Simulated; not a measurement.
Am38+, 57 electrons, occupied as [Kr] 4d10 4f11. Calculated with a radial shooting solver on a logarithmic mesh with Libxc functionals: Dirac Kohn-Sham, PBE, spin-unpolarised, spherical densities, finite nucleus; open shells fill j = l - 1/2 first; Fermi nuclear charge, rms radius 5.9048 fm.

Radial electron density D(r) = 4 pi r^2 rho(r):

r (bohr),D(r) (e/bohr)
0.001097,30.61
0.001395,41.00
0.001773,54.03
0.002254,69.78
0.002865,87.88
0.003672,107.9
0.004668,126.4
0.005934,141.2
0.007543,149.1
0.009589,148.3
0.01219,140.3
0.01562,131.6
0.01986,132.8
0.02525,149.3
0.03209,173.2
0.0408,184.4
0.05228,169.9
0.06646,150.2
0.08449,156.7
0.1074,177.2
0.1365,162.3
0.175,117.2
0.2224,107.3
0.2828,118.7
0.3595,91.41
0.457,39.72
0.5856,8.408
0.7444,0.8617
0.9464,0.03484

D(r) has 4 maxima, at r = 0.00830, 0.0405, 0.113, 0.281 bohr, and minima at 0.0173, 0.0714, 0.207 bohr, inside which lie 2.09, 10.90, 30.61 electrons.

The calculation behind this took 0.1 s (wall time) on one thread (processor not recorded).
